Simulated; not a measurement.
Relaxation: LuRh3Pb

Input:

```yaml
crystal:
  lattice:
    - [4.52033521, 0.0, 0.0]
    - [0.0, 4.52033521, 0.0]
    - [0.0, 0.0, 4.52033521]
  atoms:
    - { symbol: Rh, position: [0.0, 0.5, 0.5] }
    - { symbol: Rh, position: [0.5, 0.0, 0.5] }
    - { symbol: Rh, position: [0.5, 0.5, 0.0] }
    - { symbol: Lu, position: [0.0, 0.0, 0.0] }
    - { symbol: Pb, position: [0.5, 0.5, 0.5] }
  symmetry: { tolerance: 0.0003 }
kpoints:
  mp_grid: { grid: [6, 6, 6], shift: [0, 0, 0] }
magnetization:
  spin_polarized: false
scf:
  occupations: { method: fermi_dirac, width: 0.0703 }
  lower_state_search: "off"
hamiltonian:
  pseudopotentials: { kind: paw }
  xc: r2scan
  hubbard:
    projectors: all-electron-ortho-atomic
    sites: [{ species: Rh, l: d, u: 3.15, j: 0.71 }]
basis:
  ecutwfc: 500
  fft_grid_basis: typed
relax:
  max_steps: 80
output:
  forces: true
  stress: true
  eigenvalues: true
  bader: true
  populations: true
  elf: true
  write_potential: true
  volumetric_format: npy
  dos:
    e_range: [-12, 8]
    de: 0.05
    projected: { site_lists: { Lu: [Lu], Pb: [Pb], Rh: [Rh] } }
  write_density: true
checkpoint:
  read: saved_state
```

Launch command:

```bash
dft run input.yaml --threads 2 --pin off --max-ram 2560MiB --backend cpu --events-out ev --progress --plain --runs-dir out
```

The saved state is a converged single point of the same cell.

Excerpt of the output:

```
SCF iter   1: F=-45900.854965 eV  HF=-45900.803204 eV  Δρ=5.70e-3  dr2=7.09e-3  dr2_τ=4.44e-2
SCF iter   2: F=-45900.863010 eV  HF=-45900.856519 eV  Δρ=3.07e-3  dr2=1.81e-3  dr2_τ=1.33e-3
SCF iter   3: F=-45900.864164 eV  HF=-45900.861239 eV  Δρ=1.81e-3  dr2=3.04e-4  dr2_τ=4.58e-4
SCF iter   4: F=-45900.864308 eV  HF=-45900.864471 eV  Δρ=2.70e-4  dr2=6.42e-5  dr2_τ=7.65e-6
SCF iter   5: F=-45900.864433 eV  HF=-45900.864434 eV  Δρ=1.83e-4  dr2=3.25e-5  dr2_τ=2.01e-6
SCF iter   6: F=-45900.864450 eV  HF=-45900.864449 eV  Δρ=6.03e-5  dr2=2.08e-6  dr2_τ=2.54e-7
SCF iter   7: F=-45900.864451 eV  HF=-45900.864451 eV  Δρ=2.14e-5  dr2=4.13e-7  dr2_τ=2.77e-8
SCF iter   8: F=-45900.864452 eV  HF=-45900.864452 eV  Δρ=1.51e-5  dr2=2.40e-7  dr2_τ=1.34e-8
SCF iter   9: F=-45900.864452 eV  HF=-45900.864452 eV  Δρ=8.33e-6  dr2=7.67e-8  dr2_τ=4.22e-9
relax step   1: F+E_penalty+E_count = -45900.864452 eV  Δ(F+E_penalty+E_count) = +0.000e0 eV  max|allowed force component| = 6.921e-29 eV/Å  Δτ_max = 0.0000 Å  (9 SCF iters, accepted)
SCF 2 converged in 2 iterations: F = -45900.864452 eV  dr2 = 1.02e-8
SCF converged after 2 iterations
Free energy (F): -45900.864452 eV
Harris-Foulkes:  -45900.864452 eV  (|F-HF|=1.44e-8)
Internal energy: -45900.853032 eV  (E = F + TS)
E sigma→0 (E₀):  -45900.858742 eV
Entropy (-TS):   -0.011420 eV (-2.284 meV/atom)
Fermi energy:    17.596581 eV
--- Per-component energies (eV) ---
  E_band       = -403.928725
  E_kinetic    = 2471.611644
  E_local      = -13159.820738  (includes V_loc(G=0)·N_el)
  E_nonlocal   = 2013.433423
  E_hartree    = 5213.754080
  E_xc         = -1078.183836
  E_vxc        = -1388.160208  (∫ρ·V_xc dr)
  E_hubbard    = 3.854147  (on-site DFT+U / exact-exchange correction)
  E_vhub       = -24.498902  (the Hubbard potential's part of the band-sum identity)
  E_paw        = -28650.648354  (= ΣΔE_a)
  E_vpaw       = -835.703319  (= ΣTr[D̂ρ^β])
  E_aug_tail   = 0.001999  (compensation charges beyond the density's cutoff)
  E_vtau       = 91.698125  (kinetic-family band-sum trace: ∫τ·v_τ [+ j·A + Jᵃ·Aᵃ] dr)
  E_ewald      = -12715.388544
  E_core_change = 0.533147  (= ΣΔE_core)
  E_smearing   = -0.011420  (= −TS)
  Σ components = -45900.864452   (vs F -45900.864452, Δ=0.00e0)
--- DFT+U+J on-site energies (Liechtenstein; fll double counting; per corrected site; eV) ---
  site 0 (l=d): U=3.1500  J=0.7100  Tr N=8.7998  E_int=98.766235  E_dc=97.481519  E_U=1.284716
  site 1 (l=d): U=3.1500  J=0.7100  Tr N=8.7998  E_int=98.766235  E_dc=97.481519  E_U=1.284716
  site 2 (l=d): U=3.1500  J=0.7100  Tr N=8.7998  E_int=98.766235  E_dc=97.481519  E_U=1.284716
--- Forces (eV/Å), atoms counted from 1 ---
  atom   1  Rh     0.000000     0.000000    -0.000000
  atom   2  Rh     0.000000    -0.000000    -0.000000
  atom   3  Rh     0.000000    -0.000000    -0.000000
  atom   4  Lu    -0.000000     0.000000     0.000000
  atom   5  Pb     0.000000     0.000000    -0.000000
  max |Σ_I F_I| component: 1.99e-28 eV/Å
--- Stress (GPa, compression-positive) ---
       39.161343      -0.000000       0.000000
       -0.000000      39.161343       0.000000
        0.000000      -0.000000      39.161343
  P = ⅓ Tr σ = 39.1613 GPa (391.613 kbar)
Occupation matrices written to <dir>
--- Relaxed structure (1 steps of the walk, 1 accepted, 0 SCFs on fresh bases) ---
  F+E_penalty+E_count = -45900.864452 eV   max|allowed force component| = 6.921e-29 eV/Å
  atoms:
    - { symbol: Rh, position: [0.0, 0.5, 0.5] }
    - { symbol: Rh, position: [0.5, 0.0, 0.5] }
    - { symbol: Rh, position: [0.5, 0.5, 0.0] }
    - { symbol: Lu, position: [0.0, 0.0, 0.0] }
    - { symbol: Pb, position: [0.5, 0.5, 0.5] }
--- Löwdin populations: 5 sites ---
  site symbol       q [e]
     0     Rh     17.2290
     1     Rh     17.2290
     2     Rh     17.2290
     3     Lu     24.3036
     4     Pb     13.5922
  spilling = 0.004636 (of n_electrons = 90.000000)
--- Bader charges: 5 sites ---
  site symbol  charge [e]  shift [e]
     0     Rh     -0.8327     0.0048
     1     Rh     -0.8327     0.0048
     2     Rh     -0.8327     0.0048
     3     Lu      1.8532     0.0000
     4     Pb      0.6448     0.0144
  estimated error of the sums over rays = 3.9e-4 e
```

Before:

Symmetry: Pm-3m, No. 221, cubic system. The conventional cell has a = 4.520 Å, b = 4.520 Å, c = 4.520 Å, α = 90.00°, β = 90.00°, γ = 90.00°. Rh on site c has 2 Pb at 2.26 Å as nearest neighbours. Lu on site a is surrounded by 12 Rh at 3.20 Å. Pb on site b has 6 Rh at 2.26 Å as nearest neighbours.

The relaxed structure.

Symmetry: Pm-3m, No. 221, cubic system. The conventional cell has a = 4.520 Å, b = 4.520 Å, c = 4.520 Å, α = 90.00°, β = 90.00°, γ = 90.00°. Around Rh on site c lie 2 Pb at 2.26 Å. Lu on site a is surrounded by 12 Rh at 3.20 Å. Pb on site b has 6 Rh at 2.26 Å as nearest neighbours.

```yaml
free_energy_lowered_by: 0.0 meV/atom
final_pressure: 39.16 GPa
scf_cycles_on_the_path: 1
gap_on_the_mesh: none (metal)
```

Caveats: no moments, though an odd count or open d shells may carry them; the SCF threshold is loose for a stress.

The run took 81 s of wall time on 2 CPU thread(s) of a shared host, from a saved density.
